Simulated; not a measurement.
Values are calculated unless marked as measured or tabulated.
The table gives one normalised radial function P(r) = r R(r) of Es+ in [Rn] 5f11 7s1 (r in bohr). Code: a radial shooting solver on a logarithmic mesh with Libxc functionals. Model: scalar-relativistic Kohn-Sham, PBEsol, spin-unpolarised, spherical densities, finite nucleus; Fermi nuclear charge, rms radius 5.85 fm (estimated from 0.836 A^(1/3) + 0.57 fm).

r               P
0.0007057   0.0000
0.0009797   0.0000
0.00136     0.0000
0.001888    0.0000
0.002642    0.0001
0.003667    0.0003
0.005091    0.0006
0.007067    0.0014
0.009811    0.0032
0.01362     0.0071
0.01891     0.0151
0.02625     0.0303
0.03643     0.0554
0.05098     0.0894
0.07077     0.1149
0.09825     0.0987
0.1364      0.0104
0.1893     -0.1163
0.2628     -0.1540
0.3648     -0.0055
0.5065      0.2063
0.7031      0.2132
0.9839     -0.0625
1.366      -0.3945
1.896      -0.5852
2.632      -0.5876
3.654      -0.4564
5.072      -0.2670
7.041      -0.1068
9.774      -0.0247
13.57      -0.0027

Which n and l does it have? It may be an empty orbital.

Answer. n = 6, l = 2: the number of nodes gives n - l - 1 = 3, the rise at small r (about r^(l+1), flatter next to the nucleus through relativity) gives l, and the extent must fit the shell. The curve is that of 6d. 6d (empty): eigenvalue -6.357 eV, 3 radial nodes at r = 0.140, 0.368, 0.926 bohr, <r> = 3.02 bohr, 90 % of the charge inside 4.78 bohr.

Run time: the calculation behind this took 0.26 s (wall time) on one thread (processor not recorded).
